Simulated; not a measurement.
C2H6ClGe, charge +1, singlet, at a GFN2-xTB geometry (a state made from the parent by changing its charge); the program with B3LYP/3-21G.

A correct input:

The program was given this input:
Input:
```yaml
crystal:
  periodic: [false, false, false]
  atoms:
    - {symbol: C, position_ang: [-1.61983104, -1.34966881, 0.28759871]}
    - {symbol: Ge, position_ang: [0.03645847, -0.26158387, 0.06499447]}
    - {symbol: C, position_ang: [1.92849915, -0.85963038, 0.26358583]}
    - {symbol: Cl, position_ang: [-0.23977376, 1.71698191, -0.42805460]}
    - {symbol: H, position_ang: [-1.58949642, -1.87893418, 1.24142083]}
    - {symbol: H, position_ang: [-1.67573651, -2.08521378, -0.51753591]}
    - {symbol: H, position_ang: [-2.48749266, -0.68919180, 0.24763680]}
    - {symbol: H, position_ang: [2.59070208, -0.06829497, -0.09135208]}
    - {symbol: H, position_ang: [2.12909161, -1.06527454, 1.31715606]}
    - {symbol: H, position_ang: [2.09040585, -1.77530393, -0.30732777]}
basis:
  gaussian:
    orbitals: 3-21G.json
hamiltonian:
  xc: b3lyp
total_charge: 1
```
The basis file holds 3-21G in the JSON format of the Basis Set Exchange.

It converges to -2604.17807 Eh.

Edit:
```diff
 total_charge: 1
+magnetization: {spin_polarized: true, initial_magnetization: 1}
```

Problem. Predict the outcome of the edited job.

Solution. initial_magnetization was given the multiplicity, not the unpaired electrons. The program stops before any SCF cycle: `Error: a molecule whose nuclei and cores have a total charge of 67 cannot have a net charge of 1 together with 1 unpaired electrons`.

Edit:
```diff
 crystal:
-  periodic: [false, false, false]
+  periodic: [true, true, true]
   atoms:
```

Problem. Predict the outcome of the edited job.

Solution. periodic was left true beside a Gaussian basis. The program stops before any SCF cycle: `Error: YAML parse error: error: line 2 column 3: crystal: missing field 'lattice' (a structure is typed as 'lattice' and 'atoms', a molecule's as 'atoms' in Å alone, or read from a run's directory, 'checkpoint')`.

Edit:
```diff
   xc: b3lyp
-total_charge: 1
+total_charge: 2
```

Problem. What happens when this is run?

Solution. The charge was typed as 2. The run ends without an error, but with the wrong result: -2603.57684 Eh against -2604.17807 Eh for the correct input (377.3 kcal/mol). Signs: <S^2> 0.75 in place of 0.00.

Edit:
```diff
-    - {symbol: H, position_ang: [2.59070208, -0.06829497, -0.09135208]}
+    - {symbol: H, position_ang: [2.12716003, -0.62222976, 0.15710446]}
```

Problem. Predict the outcome of the edited job.

Solution. Two atoms were placed far too close. The run ends without an error, but with the wrong result: -2601.25512 Eh against -2604.17807 Eh for the correct input (2.92 Eh).
